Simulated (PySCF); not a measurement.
Several orderings of computed values.

Each SMILES stands for a single optimised conformer of the isolated species, non-relativistic unless stated; the electronic structure was computed with PySCF and density fitting.

The conformers computed, where there is a choice (atom-mapped SMILES and torsion angles):
- `[CH3:1][CH2:2][S:3]([CH3:4])(=[O:5])=[O:6]`: C1–C2–S3–C4 -65°
- `[CH2:1]=[CH:2][N:3]([CH3:4])[N:5]([CH2:6][CH3:7])[CH:8]1[CH2:9][CH2:10]1`: C1–C2–N3–C4 1°, C2–N3–N5–C6 -110°, N3–N5–C6–C7 158°, N3–N5–C8–C9 -58°
- `[CH3:1][C:2]([CH3:3])([CH3:4])/[CH:5]=[N:6]/[NH:7][CH:8]1[CH2:9][CH2:10]1`: C1–C2–C5–N6 -131°, C5–N6–N7–C8 -16°, N6–N7–C8–C9 -140°
- `[CH3:1][CH2:2][CH2:3][CH2:4][N+:5](=[O:6])[O-:7]`: C1–C2–C3–C4 60°, C2–C3–C4–N5 60°, C3–C4–N5–O6 -119°
- `[CH3:1]/[CH:2]=[N:3]\[N:4]=[C:5](/[CH2:6][CH3:7])[CH:8]([CH3:9])[CH3:10]`: C2–N3–N4–C5 103°, N4–C5–C6–C7 -98°, N4–C5–C8–C9 37°
- `[CH3:1][C:2]([CH3:3])([CH3:4])[N+:5](=[O:6])[O-:7]`: C1–C2–N5–O6 120°
- `[CH2:1]=[CH:2][P-:3][c:4]1[cH:5][cH:6][cH:7][cH:8][cH:9]1`: C1–C2–P3–C4 180°, C2–P3–C4–C5 0°

The conformers of `CCCNN=C1CCCC1`, `CC(C)C1=NN(C)C[C@H]1C`, `CC(C)(C)CN1CCC=N1` and `CC(C)=NNC1CCCC1` aren't listed.

Question: Rank by dipole moment, highest first (PBE0/pcSseg-1 at GFN2-xTB geometries).
A. `C=CN(C)N(CC)C1CC1`
B. `CC(C)(C)/C=N/NC1CC1`
C. `CCS(C)(=O)=O`
D. `CCCC[N+](=O)[O-]`

Answer: C (4.73 D), D (3.67 D), A (2.25 D), B (1.94 D).

Question: Rank by HOMO energy, highest first (PBE0/pcSseg-1 at GFN2-xTB geometries).
A. `CC(C)C1=NN(C)C[C@H]1C`
B. `CCCNN=C1CCCC1`
C. `C/C=N\N=C(/CC)C(C)C`
D. `CCS(C)(=O)=O`

Answer: A (-5.51 eV), B (-5.76 eV), C (-6.46 eV), D (-8.18 eV).

Question: By how much do the two ends of that ranking differ?

Answer: By 2.67 eV, between `CC(C)C1=NN(C)C[C@H]1C` and `CCS(C)(=O)=O`.

Question: Rank by HOMO–LUMO gap, lowest first (PBE0/pcSseg-1 at GFN2-xTB geometries).
A. `CC(C)=NNC1CCCC1`
B. `CC(C)(C)CN1CCC=N1`
C. `CC(C)C1=NN(C)C[C@H]1C`
D. `CC(C)(C)/C=N/NC1CC1`
E. `CCCNN=C1CCCC1`

Answer: C (5.98 eV), B (6.10 eV), E (6.38 eV), A (6.63 eV), D (6.82 eV).

Question: By how much do the two ends of that ranking differ?

Answer: By 0.84 eV, between `CC(C)(C)/C=N/NC1CC1` and `CC(C)C1=NN(C)C[C@H]1C`.

Question: Rank by smallest rotational constant, lowest first (GFN2-xTB).
A. `CC(C)(C)[N+](=O)[O-]`
B. `C=CN(C)N(CC)C1CC1`
C. `c1c([P-]C=C)cccc1`
D. `CC(C)(C)/C=N/NC1CC1`
E. `CCS(C)(=O)=O`

Answer: D (0.592 GHz), C (0.658 GHz), B (0.801 GHz), A (2.173 GHz), E (2.311 GHz).

Question: By how much do the two ends of that ranking differ?

Answer: By 1.719 GHz, between `CCS(C)(=O)=O` and `CC(C)(C)/C=N/NC1CC1`.

Cost: 11 timed runs behind this (PBE0/pcSseg-1 NMR shielding; inputs of 14 to 26 atoms) took 13 s to 2.8 min of wall time each (median 60 s), on one thread of Arm Neoverse V1 (where recorded). Some hosts were shared, so the times are rough.
